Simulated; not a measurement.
Am0.75+, configuration [Xe] 4f14 5d10 5f7 6s1.25 6p6 7s2 (fractional occupations, a model configuration).

Calculated with a radial shooting solver on a logarithmic mesh with Libxc functionals: scalar-relativistic Kohn-Sham, BLYP, spin-unpolarised, spherical densities, point nucleus.

Energy parts (eV):
part                       energy
total                  -826960.61
kinetic                 988388.72
electron-nucleus      -2107265.23
Hartree                 305561.14
exchange-correlation    -13645.25

Orbitals (lengths in bohr, moments of r in powers of bohr; r(90%) holds 90 % of the orbital's charge):
| orbital | occ. | eigenvalue (eV) | r(90%) |
|---|---|---|---|
| 1s | 2 | -125680.3 | 0.0241 |
| 2s | 2 | -23796.65 | 0.0853 |
| 2p | 6 | -19518.85 | 0.0840 |
| 3s | 2 | -6075.068 | 0.207 |
| 3p | 6 | -4897.859 | 0.218 |
| 3d | 10 | -3932.343 | 0.206 |
| 4s | 2 | -1581.935 | 0.434 |
| 4p | 6 | -1198.274 | 0.474 |
| 4d | 10 | -831.3979 | 0.503 |
| 4f | 14 | -448.8118 | 0.515 |
| 5s | 2 | -361.3970 | 0.882 |
| 5p | 6 | -240.8970 | 1.00 |
| 5d | 10 | -119.2740 | 1.20 |
| 5f | 7 | -10.2324 | 2.10 |
| 6s | 1.25 | -58.6127 | 1.96 |
| 6p | 6 | -30.1000 | 2.48 |
| 7s | 2 | -8.5712 | 5.25 |

The highest occupied level is 7s at -8.571 eV. Summed over all electrons, <r^2> = 83.19 bohr^2, which gives a Langevin (diamagnetic) susceptibility term of -65.9 x 10^-6 cm^3/mol.

The calculation behind this took 0.21 s on one thread (processor not recorded).
